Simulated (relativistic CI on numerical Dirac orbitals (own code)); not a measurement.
Forbidden transitions in Rf XCIX

These numbers are calculated, not measured: Dirac-Coulomb-Breit CI, separate exchange-only KLI orbitals for each configuration, model QED, unscaled Slater integrals (own radial code, finite nucleus).

Configuration list (outside the closed core 1s2): 2s2 2p2, 2s 2p3, 2p4, 2s2 2p 3s, 2s2 2p 3p, 2s2 2p 3d, 2p3 3s, 2p3 3p, 2p3 3d, 2s 2p2 3s, 2s 2p2 3p, 2s2 2p 4s, 2s 2p2 3d, 2s2 2p 4p, 2s2 2p 4d, 2s2 2p 4f. Levels of other configurations are missing.

| λ vac (nm) | Lower | Upper | Type | A (s⁻¹) | E lower (10³ cm⁻¹) | E upper (10³ cm⁻¹) |
| --- | --- | --- | --- | --- | --- | --- |
| 0.03631 | 2s2 2p2 3P_0 [1] | 2s2 2p 4f 3F_2 [76] | E2 | 4.70e+13 | 0 | 275431 |
| 0.03659 | 2s2 2p2 3P_0 [1] | 2s2 2p 4p 3D_2 [69] | E2 | 6.87e+12 | 0 | 273270 |
| 0.04413 | 2s2 2p2 3P_0 [1] | 2s 2p2 3d 3D_2 [39] | E2 | 1.49e+14 | 0 | 226611 |
| 0.04469 | 2s2 2p2 3P_1 [2] | 2s 2p2 3d 3F_2 [112] | E2 | 3.55e+13 | 60268 | 284032 |
| 0.04471 | 2s2 2p2 1D_2 [3] | 2s 2p2 3d 3G_3 [113] | E2 | 3.27e+13 | 60371 | 284047 |
| 0.04492 | 2s2 2p2 1D_2 [3] | 2s 2p2 3d 3G_4 [99] | E2 | 8.62e+13 | 60371 | 282987 |
| 0.04494 | 2s2 2p2 3P_0 [1] | 2s 2p2 3d 3D_2 [37] | E2 | 8.77e+13 | 0 | 222510 |
| 0.04495 | 2s2 2p2 3P_1 [2] | 2s 2p2 3d 5F_3 [97] | E2 | 6.13e+13 | 60268 | 282730 |
| 0.04571 | 2s2 2p2 1D_2 [3] | 2s2 2p 3p 3P_2 [81] | E2 | 1.10e+13 | 60371 | 279148 |
| 0.04577 | 2s2 2p2 3P_1 [2] | 2s2 2p 3p 3D_3 [79] | E2 | 8.54e+12 | 60268 | 278735 |
| 0.04579 | 2s2 2p2 1D_2 [3] | 2s2 2p 3p 1P_1 [80] | E2 | 1.35e+13 | 60371 | 278752 |
| 0.04580 | 2s2 2p2 1D_2 [3] | 2s2 2p 3p 3D_3 [79] | E2 | 5.91e+12 | 60371 | 278735 |
| 0.04597 | 2s2 2p2 3P_0 [1] | 2s2 2p 3p 3D_2 [28] | E2 | 1.23e+13 | 0 | 217526 |
| 0.04602 | 2s 2p3 3P°_2 [4] | 2s 2p2 3p 3F°_4 [89] | E2 | 1.22e+13 | 64650 | 281941 |
| 0.04631 | 2s2 2p2 3P_1 [2] | 2s2 2p 4f 3D_3 [78] | E2 | 4.61e+13 | 60268 | 276195 |
| 0.04633 | 2s2 2p2 1D_2 [3] | 2s2 2p 4f 3G_4 [77] | E2 | 5.31e+13 | 60371 | 276192 |
| 0.06354 | 2s2 2p2 3P_2 [6] | 2s2 2p 3p 3D_3 [79] | E2 | 9.40e+12 | 121354 | 278735 |
| 0.06363 | 2s2 2p2 1D_2 [3] | 2s2 2p 3p 3D_2 [28] | E2 | 8.24e+12 | 60371 | 217526 |
| 0.06373 | 2s 2p3 3D°_3 [9] | 2s 2p2 3p 3F°_4 [89] | E2 | 7.76e+12 | 125038 | 281941 |
| 0.07158 | 2s2 2p2 3P_2 [6] | 2s2 2p 3p 3D_2 [43] | E2 | 1.43e+13 | 121354 | 261050 |

Terms are leading LS components. Brackets give the number of a level in order of energy, since labels repeat. The list gives strong lines, with weight on those to low levels, among the lowest 198 of 274 levels, so that lines to higher ones, which can be the strongest, are missing. Levels whose partners in the same complex of configurations lie outside the list can be far off, and so can their lines. Rates are taken at the computed energies, electric ones in the length gauge.

At this charge energies of transitions that change n are usually good to better than 1 %, and those within a shell (Δn = 0) to a few per cent.

LS names give the leading component of a level, which can be under half, so a name can repeat, a term be missing and a line seem to break the LS rules.

Cost: the calculation behind this needed 2 s on one thread (processor not recorded).
